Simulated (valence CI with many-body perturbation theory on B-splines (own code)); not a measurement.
**Fm95+: electric-dipole lines**

Computed by relativistic CI+MBPT: three valence electrons over a frozen Dirac-Fock core [He], a basis of 11 s, 11 p, 9 d, 7 f, 5 g, 2 h, 1 i functions for each j, with the one-electron correlation potential Σ1 (screened to all orders), the two-electron term Σ2, the three-electron term Σ3, Breit, model QED; selected single and double excitations, second order for the rest (own B-spline code, finite nucleus).

No measured spectrum was set against this ion. As an estimate, large intervals hold to a few tenths of a per cent, small ones and those within an open d or f shell to about a per cent.

Lines 101 to 150 of 202 in falling wavelength, among levels below 2303.0 Ry, chosen from the strongest by gf and those to the six lowest levels. Wavelengths and rates use the calculated energies. Electric multipoles are in the length gauge, E1 and E2 with the static RPA response of the core. Weak lines are less certain than strong ones. Lines between different terms over intervals too small for the method are left out, as are lines whose strength nearly cancels.

Levels are named by their leading jj configuration (3d3/2^4 stands for four electrons in 3d with j = 3/2), which in mixed levels can hold well under half, so a name can repeat and another be missing. Letters in brackets count levels of one name in rising energy.

```tsv
λ vac (nm)	Upper	Lower	A (s⁻¹)	log gf	Branch %
0.07645	(2s 2p1/2 3s) J=1/2 [a]	(2s 2p1/2 2p3/2) J=3/2 [a]	1.05e+15	-0.73	80.1
0.07643	(2s 2p3/2 3s) J=5/2	(2s 2p3/2^2) J=5/2	5.71e+14	-0.52	60.8
0.07636	(2s^2 3s) J=1/2	(2s^2 2p3/2) J=3/2	1.20e+15	-0.68	82.7
0.07629	(2s 2p1/2 3s) J=3/2	(2s 2p1/2 2p3/2) J=3/2 [a]	7.52e+13	-1.58	5.3
0.07622	(2s 2p3/2 3s) J=3/2 [a]	(2s 2p3/2^2) J=5/2	8.98e+14	-0.50	53.4
0.06849	(2s 2p1/2 3d3/2) J=3/2 [a]	(2s 2p1/2 2p3/2) J=3/2 [b]	4.01e+14	-0.95	21.1
0.06836	(2s 2p1/2 3d3/2) J=5/2	(2s 2p1/2 2p3/2) J=3/2 [b]	7.48e+13	-1.50	7.2
0.06828	(2s 2p1/2 3d3/2) J=3/2 [b]	(2s 2p1/2 2p3/2) J=3/2 [b]	1.89e+14	-1.28	2.4
0.06826	(2s 2p1/2 3d3/2) J=1/2	(2s 2p1/2 2p3/2) J=3/2 [b]	2.78e+14	-1.41	3.3
0.06790	(2s 2p1/2 3d3/2) J=5/2	(2s 2p1/2 2p3/2) J=5/2	8.24e+14	-0.47	79.4
0.06788	(2s 2p1/2 3d3/2) J=3/2 [a]	(2s 2p1/2 2p3/2) J=3/2 [a]	4.66e+14	-0.89	24.5
0.06782	(2s 2p1/2 3d3/2) J=3/2 [b]	(2s 2p1/2 2p3/2) J=5/2	2.06e+14	-1.25	2.6
0.06776	(2s^2 3d3/2) J=3/2	(2s^2 2p3/2) J=3/2	9.35e+14	-0.59	13.6
0.06774	(2s 2p1/2 3d3/2) J=5/2	(2s 2p1/2 2p3/2) J=3/2 [a]	4.95e+13	-1.69	4.8
0.06767	(2s 2p1/2 3d3/2) J=3/2 [b]	(2s 2p1/2 2p3/2) J=3/2 [a]	3.86e+14	-0.98	4.9
0.06765	(2s 2p1/2 3d3/2) J=1/2	(2s 2p1/2 2p3/2) J=3/2 [a]	1.20e+14	-1.79	1.4
0.06690	(2s 2p1/2 3d5/2) J=5/2 [a]	(2s 2p1/2 2p3/2) J=3/2 [b]	5.70e+14	-0.64	10.3
0.06683	(2p1/2^2 3p3/2) J=3/2	(2s 2p1/2 2p3/2) J=1/2	9.96e+14	-0.57	47.3
0.06682	(2p1/2^2 3p3/2) J=3/2	(2s 2p1/2 2p3/2) J=3/2 [b]	2.28e+14	-1.21	10.8
0.06671	(2p1/2^2 3d5/2) J=5/2	(2p1/2^2 2p3/2) J=3/2	5.42e+15	0.34	98.3
0.06671	(2s 2p1/2 3d5/2) J=5/2 [b]	(2s 2p1/2 2p3/2) J=3/2 [b]	4.26e+15	0.23	76.9
0.06666	(2s 2p1/2 3d5/2) J=3/2	(2s 2p1/2 2p3/2) J=1/2	3.15e+15	-0.08	69.2
0.06665	(2s 2p1/2 3d5/2) J=3/2	(2s 2p1/2 2p3/2) J=3/2 [b]	7.27e+14	-0.71	16.0
0.06646	(2s 2p1/2 3d5/2) J=5/2 [a]	(2s 2p1/2 2p3/2) J=5/2	6.39e+13	-1.60	1.1
0.06633	(2s 2p1/2 3d5/2) J=7/2	(2s 2p1/2 2p3/2) J=5/2	5.49e+15	0.46	100.0
0.06631	(2s 2p1/2 3d5/2) J=5/2 [a]	(2s 2p1/2 2p3/2) J=3/2 [a]	4.89e+15	0.29	88.1
0.06628	(2s 2p1/2 3d5/2) J=5/2 [b]	(2s 2p1/2 2p3/2) J=5/2	7.85e+14	-0.51	14.1
0.06624	(2p1/2^2 3p3/2) J=3/2	(2s 2p1/2 2p3/2) J=3/2 [a]	7.20e+13	-1.72	3.4
0.06621	(2s^2 3d5/2) J=5/2	(2s^2 2p3/2) J=3/2	5.53e+15	0.34	99.9
0.06613	(2s 2p1/2 3d5/2) J=5/2 [b]	(2s 2p1/2 2p3/2) J=3/2 [a]	4.04e+14	-0.80	7.3
0.06607	(2s 2p1/2 3d5/2) J=3/2	(2s 2p1/2 2p3/2) J=3/2 [a]	2.61e+14	-1.16	5.7
0.05554	(2s 2p1/2 3s) J=3/2	(2s 2p1/2^2) J=1/2	2.26e+14	-1.38	15.8
0.05532	(2s 2p3/2 3s) J=5/2	(2s 2p1/2 2p3/2) J=5/2	1.69e+14	-1.33	18.0
0.05524	(2s 2p3/2 3s) J=1/2	(2s 2p1/2 2p3/2) J=3/2 [b]	2.85e+14	-1.58	13.8
0.05523	(2s^2 3s) J=1/2	(2s^2 2p1/2) J=1/2	2.50e+14	-1.64	17.3
0.05521	(2s 2p3/2 3s) J=5/2	(2s 2p1/2 2p3/2) J=3/2 [a]	1.56e+14	-1.37	16.6
0.05520	(2s 2p3/2 3s) J=3/2 [b]	(2s 2p1/2 2p3/2) J=3/2 [b]	1.22e+14	-1.65	10.8
0.05520	(2s 2p3/2 3s) J=3/2 [a]	(2s 2p1/2 2p3/2) J=5/2	1.82e+14	-1.48	10.8
0.05421	(2p1/2 2p3/2 3p1/2) J=1/2	(2s 2p1/2 2p3/2) J=3/2 [b]	3.16e+14	-1.56	9.2
0.05418	(2s 2p1/2 3p1/2) J=1/2 [a]	(2s^2 2p1/2) J=1/2	8.23e+14	-1.14	97.5
0.05418	(2p1/2 2p3/2 3p1/2) J=5/2	(2s 2p1/2 2p3/2) J=3/2 [b]	1.48e+15	-0.41	43.5
0.05411	(2s 2p1/2 3p1/2) J=3/2	(2s^2 2p1/2) J=1/2	2.11e+15	-0.43	99.1
0.05404	(2s 2p3/2 3p1/2) J=5/2	(2s^2 2p3/2) J=3/2	2.01e+15	-0.28	98.6
0.05404	(2p1/2^2 3p1/2) J=1/2	(2s 2p1/2^2) J=1/2	3.24e+15	-0.55	99.3
0.05403	(2s 2p3/2 3p1/2) J=3/2 [a]	(2s^2 2p3/2) J=3/2	7.86e+14	-0.86	97.8
0.05396	(2p1/2 2p3/2 3p1/2) J=3/2 [b]	(2s 2p1/2 2p3/2) J=3/2 [b]	7.58e+14	-0.88	22.6
0.05391	(2p1/2 2p3/2 3p1/2) J=3/2 [a]	(2s 2p1/2 2p3/2) J=5/2	7.70e+14	-0.87	22.5
0.05390	(2s 2p1/2 3p1/2) J=1/2 [b]	(2s^2 2p1/2) J=1/2	1.24e+15	-0.97	97.7
0.05389	(2p1/2 2p3/2 3p1/2) J=5/2	(2s 2p1/2 2p3/2) J=5/2	1.46e+15	-0.42	42.8
0.05382	(2p1/2 2p3/2 3p1/2) J=1/2	(2s 2p1/2 2p3/2) J=3/2 [a]	2.52e+15	-0.66	73.4
```

Q: How does gf follow from A for the line at 0.05521 nm?

A: gf = 1.4992 × (2J+1)_upper × A / σ², with σ = 181113624 cm⁻¹ and 2J+1 = 6: gf = 0.0427.

Time and hardware: the calculation behind this took 2.3 min (wall time) on one thread of Arm Neoverse V1. The host was shared, so the time is rough.
